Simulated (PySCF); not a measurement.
## Distorted geometries of Gd(NC)3

Gd(NC)3 (singlet in the valence; each metal's 4f electrons, 7 of them, lie in its core potential, out of spins and levels). PySCF 2.14.0, RKS r2SCAN, Gd lcecp-1-SVP with ECP53, N def2-SVP, C def2-SVP; non-relativistic Hamiltonian with scalar-relativistic core potentials where named; density fitting; no spin-orbit coupling. Relaxed geometry:

```xyz
7

Gd    0.0000    0.0000    0.0000
N     2.2317    0.0000    0.0000
C     3.4228    0.0000    0.0000
N    -1.1158    1.9327    0.0000
C    -1.7114    2.9643    0.0000
N    -1.1159   -1.9327    0.0000
C    -1.7114   -2.9642    0.0000
```

Q: Order these distorted geometries by energy above the relaxed one, lowest first.
A.
```xyz
7

Gd    0.0183   -0.0471   -0.0314
N     2.1960   -0.0691   -0.0297
C     3.4604    0.0485    0.0208
N    -1.0415    2.0018   -0.0429
C    -1.6976    2.9708    0.0225
N    -1.1597   -1.9006    0.0225
C    -1.7758   -3.0045    0.0382
```
B.
```xyz
7

Gd   -0.0435    0.0278    0.0013
N     2.2582   -0.0086    0.0342
C     3.4424   -0.0239   -0.0095
N    -1.1445    1.9390    0.0122
C    -1.7218    2.9571    0.0160
N    -1.1063   -1.9443   -0.0207
C    -1.6844   -2.9472   -0.0334
```
C.
```xyz
7

Gd    0.0391    0.0153   -0.0779
N     2.2380    0.0227   -0.0048
C     3.4014   -0.0048    0.0096
N    -1.1155    1.9114    0.0113
C    -1.8175    3.0288    0.0258
N    -1.0396   -1.9924    0.0072
C    -1.7059   -2.9810    0.0289
```

A: B (0.13 eV), A (0.59 eV), C (0.71 eV).

Q: Which forces (eV/Å) act in the one that lies 0.59 eV up?

A: 
```
Gd  -0.82  1.16 -0.03
N    6.92  0.52  0.26
C   -6.24 -0.60 -0.26
N    1.39 -2.32 -0.09
C   -1.08  1.65  0.10
N   -3.04 -5.57  0.08
C    2.87  5.17 -0.07
```
Forces carry noise of the integration grid, about 0.01 to 0.03 eV/Å.

No frequency check is given that shows the relaxed geometry to be a minimum. An lcecp potential fixes the number of 4f electrons, so in runs with it no electron can move into or out of that shell.

Time and hardware: 4 timed runs behind this (inputs of 7 atoms) needed 4.8 to 18 s of wall time each, on 2 threads of AMD EPYC 9R45 (Zen 5). The hosts were shared with other jobs.
